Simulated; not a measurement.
Someone meant to run B3LYP/def2-SV(P) on C₂H₃ (SMILES [CH-]=C), charge -1, singlet, geometry from GFN2-xTB (a gas-phase anion, which may not be bound at this level).

Here is a job for the program.
Input:
```yaml
crystal:
  periodic: [false, false, false]
  atoms:
    - {symbol: C, position_ang: [0.00856514, 0.13575372, 0.76152728]}
    - {symbol: C, position_ang: [-0.00697222, 0.01624273, -0.56463432]}
    - {symbol: H, position_ang: [0.01201825, -0.18025888, 0.90688845]}
    - {symbol: H, position_ang: [-0.01955300, 0.91982196, -1.20226169]}
    - {symbol: H, position_ang: [-0.01007999, -0.91417901, -1.22516056]}
basis:
  gaussian:
    orbitals: def2-SV_P_.json
hamiltonian:
  xc: b3lyp
total_charge: -1
```
The basis file holds def2-SV(P) in the JSON format of the Basis Set Exchange.

Output, abridged:

```
Functional definition: B3LYP
386 factors; integrals over basis functions are off by at most 1.6e-3 eV
mean field evaluation 1: about -2034.6579 eV, gradient 7.0e1 eV
mean field evaluation 2: about -1968.6635 eV, gradient 1.4e2 eV
mean field evaluation 4: about -2048.2713 eV, gradient 6.6e0 eV
mean field evaluation 8: about -2048.3797 eV, gradient 3.4e-1 eV
mean field evaluation 16: about -2048.3800 eV, gradient 5.8e-5 eV
mean field -2048.38000714 eV, -75.2765768206 hartree, gradient 5.8e-5 eV, S^2 0.000000; 0 other end points of the search recorded, 0 dependent functions left out
reference -2048.38019502 eV, -75.2765837251 hartree; 8, 8 occupied and 26, 26 virtual orbitals, 386 factors
Total energy: -2048.38019502 eV, -75.2765837251 hartree
```

Question: Why isn't this the intended calculation, and what should change?

Answer: Two atoms were placed far too close. The run ends without an error, but with the wrong result: -75.27658 Eh against -77.84028 Eh for the correct input (2.56 Eh). Mend: move them back to a bonding distance.
```diff
-    - {symbol: H, position_ang: [0.01201825, -0.18025888, 0.90688845]}
+    - {symbol: H, position_ang: [0.02007549, -0.91762162, 1.24606451]}
```
